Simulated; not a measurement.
Isolated molecules relaxed with PBE0-D4/def2-TZVP; ΔE leaves out vibrations. CCSD(T)/CBS adds triple-zeta CCSD(T) − MP2 to the extrapolated MP2 energy (def2 sets, frozen cores). Functionals use def2-TZVPP. B3LYP here is the variant with VWN-RPA as its local correlation; programs differ in this. HSE06 is defined as in plane-wave codes. For Ge outer-core shells are correlated without core-valence functions, which leaves a few kJ/mol of doubt a bond. Scalar relativity is left out up to krypton. Each species was taken in one conformer, which may not be the lowest.

Consider the formal exchange of groups at the Si–C bond: `[AlH2][CH2][SiH2][GeH3]` + `CCN` → `N[SiH2][GeH3]` + `CC[CH2][AlH2]`.

| level | ΔE (kJ/mol) | difference from CCSD(T)/CBS |
| --- | --- | --- |
| B3LYP-D4 | -40.3 | -2.6 |
| HSE06-D4 | -28.0 | 9.7 |
| BHLYP-D4 | -42.7 | -5.0 |
| CAM-B3LYP-D4 | -44.8 | -7.1 |
| ωB97M-V | -36.1 | 1.6 |
| B2PLYP | -45.5 | -7.8 |
| PBE | -28.9 | 8.8 |
| CAM-B3LYP | -48.9 | -11.2 |
| RPA@PBE/def2-TZVPP | -37.4 | 0.3 |
| MP2/CBS(def2) | -41.1 | -3.4 |
| CCSD(T)/CBS | -37.7 | 0 |

Largest T1 diagnostic among the species: 0.012.

From BLYP to BHLYP (50 % exact exchange), in def2-TZVPP and without D4, ΔE moves by −3.7 kJ/mol. Leaving LDA and LC-ωPBE aside and taking each functional with its dispersion term where it has one, the values, not all of them listed here, spread over 21.0 kJ/mol, from B2PLYP to PBE-D4. LDA lies +10.2 kJ/mol from PBE without D4. The D4 term adds +7.4 kJ/mol with B3LYP and +3.9 kJ/mol with PBE0; it sums over pairs of atoms, weighted by their polarisabilities, and B3LYP, whose exchange is more repulsive, gets the larger term.

CCSD(T)/CBS has its own doubt, a few kJ/mol and more with outer-core shells, so smaller differences from it don't rank the levels.

Wall times of runs on species here (10 to 13 atoms): PBE-D4/def2-TZVPP single point (4 runs), 1.2 to 3.5 s each; LC-wPBE/def2-TZVPP single point (3 runs), 1.8 to 3.4 s each; wB97M-V/def2-TZVPP single point (4 runs), 4.1 to 17 s each; PBE0-D4/def2-TZVP vibrational analysis (4 runs), 47 s to 3.5 min each. They ran on 2 to 4 threads of various Arm Neoverse and Intel Xeon processors (where recorded). Some hosts were shared, so the times are rough. The program was a development build.
